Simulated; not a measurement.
Pa+, 90 electrons, occupied as [Rn] 5f2 7s2 (the NIST ground configuration). Calculated with a radial shooting solver on a logarithmic mesh with Libxc functionals: Dirac Kohn-Sham, PBEsol, spin-unpolarised, spherical densities, finite nucleus; open shells are shared between the two j in proportion to 2j + 1; Fermi nuclear charge, rms radius 5.6995 fm.

Normalised radial functions P(r) = r R(r) (large component), r in bohr:

```
   r/bohr * 5d5/2 (the largest magnitude, 1.16, reaches the edge; | marks zero)
 0.001674                             *
 0.002288                             *
  0.00315                             *
 0.004304                             *
 0.005927                             *
 0.008097                             *
  0.01115                             *
  0.01536                             |*
  0.02098                             |*
  0.02889                             |  *
  0.03947                             |    *
  0.05435                             |       *
  0.07485                             |         *
   0.1023                             |         *
   0.1408                             |   *
   0.1924                      *      |
   0.2649              *              |
   0.3648                   *         |
   0.4984                             |       *
   0.6864                             |                        *
   0.9377                             |                          *
    1.291                             |                *
    1.764                             |     *
     2.43                             |*
    3.346                             *
    4.571                             *
    6.295                             *
      8.6                             *
    11.84                             *
```

5d5/2: eigenvalue -96.886 eV, 2 radial nodes at r = 0.161, 0.441 bohr, <r> = 0.920 bohr, 90 % of the charge inside 1.34 bohr.

The run behind this took 0.27 s (wall time) on one thread (processor not recorded).
